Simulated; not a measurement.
Lv, configuration [Rn] 5f14 6d10 7s2 7p4 (a chosen configuration; the ground configuration is not known). All-electron calculation, Dirac Kohn-Sham, OLYP, spin-unpolarised, spherical densities, point nucleus; open shells fill j = l - 1/2 first. Program: a radial shooting solver on a logarithmic mesh with Libxc functionals.

X-ray form factor f0, the Fourier transform of the density (f0(0) = 116):

| sin(theta)/lambda (1/angstrom) | f0 (electrons) |
|---|---|
| 0.05 | 114.325 |
| 0.1 | 110.163 |
| 0.15 | 104.884 |
| 0.2 | 99.313 |
| 0.25 | 93.856 |
| 0.3 | 88.702 |
| 0.4 | 79.527 |
| 0.5 | 71.776 |
| 0.6 | 65.184 |
| 0.8 | 54.630 |
| 1 | 46.734 |
| 1.25 | 39.552 |
| 1.5 | 34.304 |
| 2 | 26.526 |

Timing: the run behind this took 0.34 s (wall time) on one thread (processor not recorded).
